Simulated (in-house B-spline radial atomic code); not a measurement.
The outermost shell (largest non-relativistic mean radius) with and without relativity; Dirac values are averaged over j. Computed with a radial B-spline atomic code at the basis-set limit: non-relativistic Hartree-Fock and Dirac-Hartree-Fock, averages of the configuration (point nuclei without relativity, finite nuclei with it).

For ions that NIST doesn't list, the configuration is carried over from the isoelectronic series.

```csv
ion,configuration,outermost shell,radius non-relativistic (bohr),radius Dirac (bohr),radius change (%),level non-relativistic (eV),level Dirac (eV),spin-orbit splitting (eV)
C+,[He] 2s2 2p1,2s,1.4755,1.4748,-0.050969,-31.396,-31.413,-
Fe+,[Ar] 3d6 4s1,4s,2.8775,2.8469,-1.064,-14.824,-15,-
Ge+,[Ar] 3d10 4s2 4p1,?,?,?,?,?,?,?
In+,[Kr] 4d10 5s2,?,?,?,?,?,?,?
I+,[Kr] 4d10 5s2 5p4,?,?,?,?,?,?,?
Cs+,[Kr] 4d10 5s2 5p6,5p,2.1016,2.0779,-1.1251,-23.368,-23.48,1.8384
Lu+,[Xe] 4f14 6s2,6s,3.6551,3.4235,-6.3369,-11.939,-12.772,-
U+,[Rn] 5f3 7s2,7s,4.3474,3.8741,-10.886,-10.069,-11.374,-
Fm+,[Rn] 5f12 7s1,7s,4.3993,3.7005,-15.883,-9.698,-11.617,-
Cn+,[Rn] 5f14 6d10 7s1,7s,3.2944,2.3741,-27.937,-13.290,-21.268,-
```

Task: Fill in the row of Ge+.

Result: outermost shell: 4p; radius non-relativistic (bohr): 2.591; radius Dirac (bohr): 2.5826; radius change (%): -0.32401; level non-relativistic (eV): -15.361; level Dirac (eV): -15.355; spin-orbit splitting (eV): 0.21783.

Task: Fill in the row of In+.

Result: outermost shell: 5s; radius non-relativistic (bohr): 2.6868; radius Dirac (bohr): 2.5828; radius change (%): -3.8711; level non-relativistic (eV): -16.519; level Dirac (eV): -17.3.

Task: Fill in the row of I+.

Result: outermost shell: 5p; radius non-relativistic (bohr): 2.3614; radius Dirac (bohr): 2.3364; radius change (%): -1.0555; level non-relativistic (eV): -19.461; level Dirac (eV): -19.529; spin-orbit splitting (eV): 1.2136.

Timing: 20 timed runs behind this needed 0.03 to 2.5 s of wall time each (median 0.54 s), on one thread (processor not recorded).
